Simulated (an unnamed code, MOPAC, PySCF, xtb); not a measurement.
Noncovalent pair: HI (SMILES I) (first 2 atoms) with Si2H6 (SMILES [SiH3][SiH3]); geometry from B3LYP-D3(BJ)/def2-TZVP, rigid monomers moved along the line of their centres of mass till H2···Si3 is 2.80 Å.
(charge 0, multiplicity 1):
```xyz
10

I     -0.61206    -0.35477    -0.57037
H      0.32422    -0.25241     0.74340
Si    -0.42967    -0.00307     3.43224
Si     0.06473     0.18010     5.71641
H     -1.24890    -1.20842     3.16318
H      0.82917    -0.11670     2.64986
H     -1.16269     1.19238     2.95262
H     -1.18797     0.29877     6.50112
H      0.89923     1.38054     5.96423
H      0.80495    -1.01957     6.17674
```

```
level                                                 interaction energy (kcal/mol)  cost
----------------------------------------------------  -----------------------------  ----
AM1                                                                            0.34     -
PM7                                                                            1.97     -
GFN2-xTB                                                                      -1.61     -
HF/3-21G (no counterpoise)                                                     2.26     -
HF/def2-SVPD                                                                   3.21     -
HF/def2-TZVPPD                                                                 3.15     -
PBE/def2-TZVPPD                                                                0.14    ×1
PBE-D4/def2-TZVPPD                                                            -0.99    ×1
r2SCAN/def2-TZVPPD                                                            -0.02    ×1
B3LYP/3-21G (no counterpoise)                                                  0.57     -
B3LYP-D4/def2-TZVPPD                                                          -0.27    ×1
PBE0-D3(BJ)/def2-TZVPPD                                                       -1.00    ×1
PBE0-D4/def2-TZVPPD                                                           -0.70    ×1
wB97X-V/def2-TZVPPD                                                           -0.13    ×3
wB97M-V/def2-TZVPPD                                                           -0.24    ×4
MP2/def2-SVPD                                                                  0.42     -
MP2/def2-TZVPPD                                                               -0.13  ×0.7
SCS-MP2/def2-SVPD                                                              1.14     -
CCSD(T)/def2-SVPD                                                              0.71    ×3
MP2/CBS(def2-SVPD, def2-TZVPPD) + ΔCCSD(T)/def2-SVPD                          -0.06    ×4
```

The rows run from -1.61 (GFN2-xTB) to 3.21 kcal/mol (HF/def2-SVPD). From def2-SVPD to def2-TZVPPD MP2 changes by -0.55. The dispersion term adds -1.13 in PBE-D4. The 4 functionals in def2-TZVPPD without D3 or D4 span 0.38, from wB97M-V to PBE.

Counterpoise-corrected where a basis set is named; no monomer relaxation. Rows marked so take none.

Frozen-core correlation. Filled d and f shells under p-block atoms count as core. CBS: X⁻³ extrapolation of the correlation energy, Hartree–Fock from the larger set. Rows in 3-21G carry no dispersion term and start afresh at each structure; the Pople sets are all-electron and without relativity. The state reached by AM1, PM7 isn't checked; PM7 holds dispersion and hydrogen-bond terms.

The values were computed with the unnamed code (Gaussian basis) for Hartree–Fock, density functionals and correlated methods; MOPAC for AM1, PM7 (differences of heats of formation); PySCF for 3-21G rows, the dispersion terms; xtb for the GFN methods. Each number belongs to the level named beside it. In def2 rows elements past Kr take small-core potentials, without spin–orbit coupling.

Costs are rough ratios of core time to PBE/def2-TZVPPD (about 8 s over the structures, on one shared machine); a dash marks a level with no comparable run of its own.

The unnamed code is a quantum-chemistry and plane-wave program.
